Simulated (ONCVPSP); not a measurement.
**Np (Z = 93): variants of one ONCV potential**

Base potential:

ONCVPSP 4.0.1 input, shortened (lines: element, Z, core and valence counts, functional; n l f; lmax; l rc ep ncon nbas qcut; lloc lpopt rc5 dvloc0; l nproj debl; icmod fcfact rcfact), LDA (Perdew-Zunger), non-relativistic:

```
  Np 93.00   13    4        3      upf
    1    0    2.00
    2    0    2.00
    2    1    6.00
    3    0    2.00
    3    1    6.00
    3    2   10.00
    4    0    2.00
    4    1    6.00
    4    2   10.00
    4    3   14.00
    5    0    2.00
    5    1    6.00
    5    2   10.00
    5    3    4.00
    6    0    2.00
    6    1    6.00
    6    2    1.00
    3
    0    2.40    0.00    4    7    5.40
    1    3.10    0.00    4    7    4.10
    2    3.85    0.00    4    9    4.20
    3    1.85    0.00    5    9    9.10
    4    5    1.70    2.00
    0    2    3.20
    1    2    2.80
    2    2    1.80
    3    2    3.30
    3    2.25    1.40
```

In the s channel the program set the typed energies aside and used -1.811, 0.050 Ha. In the p channel the program set the typed energies aside and used -1.290, 0.050 Ha.

Cutoffs, loose and tight: the cutoffs (Ha) at which the residual kinetic energy of the hardest occupied pseudo-wave falls to 1 and 0.1 mHa per electron. They do not see the model core or the augmentation charge, which bear on the density cutoff. Test errors are all-electron minus pseudo excitation energies from the reference, over the configurations 5f4 6s2 6p6 6d1 7s2; 5f4 6s2 6p6 6d1 7s1; 5f4 6s2 6p6 6d0; 5f3 6s2 6p6 6d2 7s2. A dash means not determined; rows that change the core or the reference have their own tests. The largest error is taken over the tests solved by every variant that gives reliable tests at all: 5f4 6s2 6p6 6d0; 5f4 6s2 6p6 6d1 7s1; 5f4 6s2 6p6 6d1 7s2.

A true bound ghost makes a file unfit for plane-wave use even where its test errors are small: the radial tests pick states by their node count and pass the ghost by.

```csv
change,outcome,"cutoff, loose","cutoff, tight",bound ghosts,GHOST(+) flags above zero,largest test error (meV)
base,"generated, projector energies reset by the program",36 Ha,40 Ha,none,s,+4.2
"f: rc 1.6; local potential polynomial inside 1.60 bohr (lpopt 5, dvloc0 2 Ha)","generated, projector energies reset by the program",43 Ha,117 Ha,s,p,+4.0
f: rc 1.8,"generated, projector energies reset by the program",37 Ha,43 Ha,none,s,+4.2
f: rc 2,"generated, projector energies reset by the program",34 Ha,38 Ha,none,s,+4.4
f: rc 2.24,"generated, projector energies reset by the program",31 Ha,34 Ha,none,s,+4.7
f: rc 2.38,"generated, projector energies reset by the program",29 Ha,32 Ha,none,s,+4.9
```

(1) What comes out with this change to the base: f: rc 2.7?

(2) What comes out with this change to the base: f: rc 1.28; local potential polynomial inside 1.28 bohr (lpopt 5, dvloc0 2 Ha)?

Answers

(1) outcome: generated, projector energies reset by the program; cutoff, loose: 25 Ha; cutoff, tight: 29 Ha; bound ghosts: none; GHOST(+) flags above zero: s; largest test error (meV): +4.9.

(2) outcome: generated, projector energies reset by the program; cutoff, loose: 172 Ha; cutoff, tight: 203 Ha; bound ghosts: s, p; GHOST(+) flags above zero: none; largest test error (meV): +4.8.

Reading the sweep of the f radius (base included, trends over the rows without a ghost): The loose cutoff falls from 37 Ha at 1.8 to 25 Ha at 2.7 bohr. A larger radius leaves more room for a smooth pseudo-wave, so fewer plane waves are needed; a smaller one forces it to follow the all-electron wave where it bends sharply. The median size of the test errors (rows with all tests solved) stays near 2.4 meV. Bound ghosts are found at 1.28, 1.6 bohr.

Timing: 8 timed runs behind this took 5.5 to 5.9 s of wall time each (median 5.8 s), on one thread (processor not recorded).
